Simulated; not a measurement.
Two structures of C$_{2}$H$_{7}$BO, closed shell, reached by relaxing down either side of one saddle point (PBE0-D4/def2-TZVP). Energies are electronic, without zero-point energy. Basis: def2-TZVPP and def2-QZVPP; cores frozen in the correlated methods. Extrapolation: Hartree–Fock as exp(−7.88 √X), correlation as X^−2.97. First:

B1  (-0.233, -0.094, 1.057)
C2  (1.249, -0.364, 0.628)
O3  (-1.238, 0.244, 0.221)
C4  (-1.060, 0.393, -1.174)
H5  (-0.322, 1.168, -1.401)
H6  (-0.561, -0.175, 2.210)
H7  (1.906, 0.345, 1.145)
H8  (1.461, -0.307, -0.441)
H9  (1.559, -1.352, 0.988)
H10  (-0.741, -0.545, -1.636)
H11  (-2.020, 0.686, -1.599)
(Å)

Second:

| atom | x (Å) | y (Å) | z (Å) |
| --- | --- | --- | --- |
| B1 | -1.4460 | 0.3948 | 0.5519 |
| C2 | 1.9137 | -0.2295 | 0.3358 |
| O3 | -1.7862 | -0.8238 | 0.1493 |
| C4 | -1.6680 | 0.2095 | -0.9304 |
| H5 | 1.5034 | 0.6920 | -0.0789 |
| H6 | -1.2031 | 0.9362 | 1.5755 |
| H7 | 2.1127 | -0.0922 | 1.3983 |
| H8 | 2.8430 | -0.4715 | -0.1793 |
| H9 | 1.2020 | -1.0441 | 0.2025 |
| H10 | -0.8517 | 0.0040 | -1.6169 |
| H11 | -2.6197 | 0.4244 | -1.4077 |

**Question.** Which bonds change from the first to the second?

**Answer.** C₂H₇BO ([CH3][BH][O][CH3]) → CH₃BO ([BH]1[CH2][O]1) + CH₄; bonds formed: B1–C4, C2–H5; bonds broken: B1–C2, C4–H5.

**Question.** Give the saddle point's structure and its height above each. (An estimate is asked for; the value comes from the calculation.)

**Answer.** By the calculation: 71.39 kcal/mol above the first and 35.19 kcal/mol above the second (CCSD(T) at an estimated basis limit (MP2 extrapolated from triple and quadruple zeta, plus CCSD(T) − MP2 in triple zeta)).
```xyz
11
angstrom
B -0.4930 0.0415 0.5178
C 1.2502 -0.2519 0.4905
O -1.2297 -0.9531 -0.1772
C -1.1555 0.2334 -0.9277
H 0.3909 0.4966 -0.2867
H -0.8026 0.6394 1.5000
H 1.8698 0.5529 0.8838
H 1.7038 -0.6945 -0.3994
H 1.1824 -1.0389 1.2428
H -0.6631 0.1255 -1.8957
H -2.0531 0.8488 -0.9481
```

The T1 diagnostic stays at or below 0.015.

Labels in which every atom is bracketed show which atoms are joined, not bond orders.

For scale, one of the runs: CCSD(T)/def2-TZVPP, 222 basis functions, launched by `dft run in.yaml --threads 4 --pin off --events-out ev --progress --plain --max-ram 9574MiB`. The run took 65 s on 4 CPU threads of an Arm Neoverse V1 (shared host), with 3.7 GiB of host memory at its peak.
